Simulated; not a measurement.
All-electron atom: Ar II in [Ne] 3s2 3p5 (the NIST ground configuration).

All-electron calculation, non-relativistic Kohn-Sham, LDA (Slater exchange, Perdew-Wang correlation), spin-polarised, spherical densities, point nucleus; open shells are filled with parallel spins first. Program: a radial shooting solver on a logarithmic mesh with Libxc functionals.

Energy parts (eV):
| part | energy |
|---|---|
| total | -14295.614 |
| kinetic | 14270.006 |
| electron-nucleus | -33847.126 |
| Hartree | 6066.180 |
| exchange-correlation | -784.674 |

Orbitals (lengths in bohr, moments of r in powers of bohr; r(90%) holds 90 % of the orbital's charge):
orbital,occ.,eigenvalue (eV),<r^2>,<1/r>,r(90%)
1s up,1,-3110.902,0.01003,17.50,0.154
1s down,1,-3110.669,0.01003,17.50,0.154
2s up,1,-307.6665,0.2072,3.513,0.653
2s down,1,-307.4206,0.2070,3.514,0.652
2p up,3,-243.7690,0.1776,3.441,0.627
2p down,3,-243.4645,0.1775,3.441,0.626
3s up,1,-36.8651,2.182,1.014,2.07
3s down,1,-35.8374,2.203,1.010,2.08
3p up,3,-22.6574,2.834,0.8837,2.41
3p down,2,-21.7111,2.894,0.8768,2.44
4s up,0,-5.9113,20.07,0.3146,6.21
4s down,0,-5.7669,20.72,0.3090,6.31
3d up,0,-4.2814,10.68,0.4815,4.97
3d down,0,-3.8153,12.76,0.4475,5.45

The highest occupied level is 3p down at -21.711 eV. For comparison, the ionisation energy in NIST's Atomic Spectra Database is 27.630 eV (measured). In exact Kohn-Sham theory the highest level is minus the ionisation energy, but local and semilocal functionals leave it too shallow, through self-interaction and a potential that decays too fast; potentials with the right tail come closer. The spin density at the nucleus is -0.0300 e/bohr^3 (1s -0.1332, 2s -0.0077, 3s 0.1109), a Fermi contact field of -1.57 T. Virial ratio -V/T = 2.00179.

Timing: the calculation behind this took 0.1 s on one thread (processor not recorded).
